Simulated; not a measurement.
Values are calculated unless marked as measured or tabulated.
Isoelectronic series with 9 electrons, each ion in its NIST ground configuration. Code: a radial shooting solver on a logarithmic mesh with Libxc functionals. Model: Dirac Kohn-Sham, LDA (Slater exchange, Perdew-Wang correlation), spin-unpolarised, spherical densities, point nucleus; open shells are shared between the two j in proportion to 2j + 1. Total energies (hartree) and mean radii <r> (bohr):

| ion | configuration | E (hartree) | 2p3/2 | 2p1/2 | 2s1/2 |
|---|---|---|---|---|---|
| F | [He] 2s2 2p5 | -99.18890 | 1.105 | 1.103 | 1.010 |
| Cl8+ | [He] 2s2 2p5 | -432.21184 | 0.3872 | 0.3851 | 0.4301 |
| Mn16+ | [He] 2s2 2p5 | -1009.94614 | 0.2380 | 0.2353 | 0.2710 |
| As24+ | [He] 2s2 2p5 | -1837.99703 | 0.1718 | 0.1684 | 0.1967 |
| Nb32+ | [He] 2s2 2p5 | -2924.87293 | 0.1342 | 0.1301 | 0.1534 |
| In40+ | [He] 2s2 2p5 | -4282.37347 | 0.1100 | 0.1051 | 0.1248 |
| La48+ | [He] 2s2 2p5 | -5926.3534 | 0.09302 | 0.08732 | 0.1043 |
| Tb56+ | [He] 2s2 2p5 | -7877.8957 | 0.08044 | 0.07391 | 0.08891 |
| Ta64+ | [He] 2s2 2p5 | -10165.1250 | 0.07073 | 0.06332 | 0.07671 |
| Tl72+ | [He] 2s2 2p5 | -12826.1043 | 0.06299 | 0.05464 | 0.06674 |
| Ac80+ | [He] 2s2 2p5 | -15913.6875 | 0.05667 | 0.04731 | 0.05834 |
| Bk88+ | [He] 2s2 2p5 | -19504.2052 | 0.05140 | 0.04093 | 0.05107 |
| Db96+ | [He] 2s2 2p5 | -23714.4732 | 0.04693 | 0.03523 | 0.04459 |

Run times: 13 timed runs behind this needed 0.04 to 3.9 s of wall time each (median 0.04 s), on one thread of Intel Xeon Platinum 8488C. The hosts were shared with other jobs, which can slow a run.
